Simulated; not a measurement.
The fermium ion Fm3+, configuration [Xe] 4f14 5d10 5f(up 6, down 6) 6p6 6s(up 0.75, down 0.25) (fractional occupations, a model configuration).

All-electron calculation, scalar-relativistic Kohn-Sham, PBE, spin-polarised, spherical densities, finite nucleus; Fermi nuclear charge, rms radius 5.89 fm (estimated from 0.836 A^(1/3) + 0.57 fm). Program: a radial shooting solver on a logarithmic mesh with Libxc functionals.

Energy parts (eV):
| part | energy |
|---|---|
| total | -943936.54 |
| kinetic | 1153259.79 |
| electron-nucleus | -2426696.76 |
| Hartree | 344453.14 |
| exchange-correlation | -14952.71 |

Orbitals (lengths in bohr, moments of r in powers of bohr; <r^-3> diverges for s and p1/2; r(max) is where P^2 peaks):
orbital  occ.  eigenvalue (eV)      <r>  <r^-3>    r(max)
1s up       1        -142589.7  0.01200       -  0.006920
1s down     1        -142589.7  0.01200       -  0.006920
2s up       1        -27577.93  0.05032       -   0.04225
2s down     1        -27577.90  0.05032       -   0.04225
2p up       3        -22175.93  0.04811   68330   0.03708
2p down     3        -22175.90  0.04811   68330   0.03708
3s up       1        -7164.736   0.1301       -    0.1203
3s down     1        -7164.711   0.1301       -    0.1203
3p up       3        -5693.163   0.1364   17130    0.1253
3p down     3        -5693.138   0.1364   17130    0.1253
3d up       5        -4576.125   0.1246    1750    0.1029
3d down     5        -4576.100   0.1246    1750    0.1029
4s up       1        -1931.254   0.2794       -    0.2669
4s down     1        -1931.214   0.2794       -    0.2669
4p up       3        -1452.201   0.3047    4707    0.2895
4p down     3        -1452.156   0.3047    4707    0.2895
4d up       5        -1026.576   0.3149   445.4    0.2919
4d down     5        -1026.526   0.3149   445.5    0.2919
4f up       7        -596.0944   0.3047   102.8    0.2497
4f down     7        -596.0463   0.3047   102.8    0.2497
5s up       1        -465.4345   0.5670       -    0.5431
5s down     1        -465.3601   0.5670       -    0.5431
5p up       3        -311.9078   0.6435    1214    0.6084
5p down     3        -311.8248   0.6433    1214    0.6084
5d up       5        -166.3466   0.7433   96.38    0.6782
5d down     5        -166.2042   0.7429   96.48    0.6781
5f up       6         -34.3736    1.070   11.80    0.8232
5f down     6         -34.1033    1.070   11.83    0.8221
6s up    0.75         -89.1940    1.241       -     1.137
6s down  0.25         -88.7889    1.242       -     1.137
6p up       3         -53.1933    1.551   189.7     1.380
6p down     3         -52.8718    1.555   188.5     1.381

The highest occupied level is 5f down at -34.103 eV. Spin moment in Bohr magnetons: 0.5. The density falls to 0.001 e/bohr^3 at r = 3.33 bohr.

The calculation behind this needed 0.33 s of wall time on one thread (processor not recorded).
